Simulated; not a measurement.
Consider the formal exchange of groups at a B–S bond: `O=CSB[SiH3]` + dimethyl ether → `COB[SiH3]` + `CSC=O`.

Program: an electronic-structure code. Geometries: PBE0-D4/def2-TZVP. ΔE: electronic, gas phase. CBS: MP2 limit from def2 TZ/QZ plus the TZ coupled-cluster correction, frozen cores. DFT in def2-TZVPP. B3LYP here is the variant with VWN-RPA as its local correlation; programs differ in this. One conformer a species, not always the lowest.

`O=CSB[SiH3]`:

```xyz
10

O    -2.758    0.660    1.702
C    -1.743    0.424    1.130
S    -0.170    0.254    1.990
B     0.997   -0.089    0.709
Si    0.802   -0.282   -1.284
H    -1.658    0.287    0.038
H     2.102   -0.228    1.144
H     1.291   -1.639   -1.651
H     1.697    0.725   -1.919
H    -0.560   -0.113   -1.860
```

`COC`:

Cartesian coordinates in Å:
```
C -0.572 1.008 0.072
O -0.629 -0.347 0.415
C 0.498 -1.049 -0.024
H 0.301 1.503 0.523
H -1.478 1.484 0.446
H -0.520 1.147 -1.017
H 1.421 -0.652 0.423
H 0.379 -2.090 0.279
H 0.600 -1.006 -1.118
```

`COB[SiH3]`:

Z-matrix (Å, degrees):
```
C
O 1 1.416
H 1 1.091 2 108.7
H 1 1.091 2 108.7 3 -118.3
H 1 1.093 2 111.1 3 120.9
B 2 1.341 1 122.5 3 -121.0
Si 6 2.025 2 119.1 1 -179.9
H 6 1.208 2 118.8 1 0.0
H 7 1.492 6 110.0 2 -122.4
H 7 1.492 6 109.9 2 120.3
H 7 1.489 6 113.5 2 -1.0
```

`CSC=O`:

Z-matrix (Å, degrees):
```
C
S 1 1.795
H 1 1.089 2 110.1
H 1 1.089 2 106.9 3 -119.6
H 1 1.089 2 110.1 3 120.9
C 2 1.751 1 99.5 3 -60.3
O 6 1.199 2 125.6 1 0.0
H 6 1.106 2 111.0 1 -180.0
```

```json
{"level": "PBE-D4", "ΔE (kJ/mol)": "-97.9", "difference from CCSD(T)/CBS": "3.6"}
{"level": "PBE0-D4", "ΔE (kJ/mol)": "-97.4", "difference from CCSD(T)/CBS": "4.1"}
{"level": "B3LYP-D4", "ΔE (kJ/mol)": "-102.9", "difference from CCSD(T)/CBS": "-1.4"}
{"level": "r2SCAN", "ΔE (kJ/mol)": "-101.9", "difference from CCSD(T)/CBS": "-0.4"}
{"level": "HF/def2-TZVPP", "ΔE (kJ/mol)": "-104.4", "difference from CCSD(T)/CBS": "-2.9"}
{"level": "MP2/def2-TZVPP", "ΔE (kJ/mol)": "-103.0", "difference from CCSD(T)/CBS": "-1.5"}
{"level": "CCSD/def2-TZVPP", "ΔE (kJ/mol)": "-100.2", "difference from CCSD(T)/CBS": "1.3"}
{"level": "HF/def2-QZVPP", "ΔE (kJ/mol)": "-105.2", "difference from CCSD(T)/CBS": "-3.7"}
{"level": "MP2/def2-QZVPP", "ΔE (kJ/mol)": "-104.6", "difference from CCSD(T)/CBS": "-3.1"}
{"level": "CCSD/CBS(def2)", "ΔE (kJ/mol)": "-102.4", "difference from CCSD(T)/CBS": "-0.9"}
{"level": "CCSD(T)/CBS", "ΔE (kJ/mol)": "-101.5", "difference from CCSD(T)/CBS": "0"}
```

Largest T1 diagnostic among the species: 0.017.

CCSD(T)/CBS has its own doubt, a few kJ/mol and more with outer-core shells, so smaller differences from it don't rank the levels.

Wall times of runs on species here (8 to 11 atoms): PBE-D4/def2-TZVPP single point (4 runs), 1.1 to 2.5 s each; PBE0-D4/def2-TZVPP single point (4 runs), 1.1 to 2.6 s each; B3LYP-D4/def2-TZVPP single point (4 runs), 1.3 to 4.3 s each; PBE0-D4/def2-TZVP relaxation (4 runs), 6 to 33 s each; CCSD(T)/def2-TZVPP single point (4 runs), 17 s to 3.2 min each; PBE0-D4/def2-TZVP vibrational analysis (3 runs), 36 s to 2 min each. They ran on 2 to 4 threads of various AMD EPYC, Arm Neoverse and Intel Xeon processors. The hosts were shared, and the program was a development build.
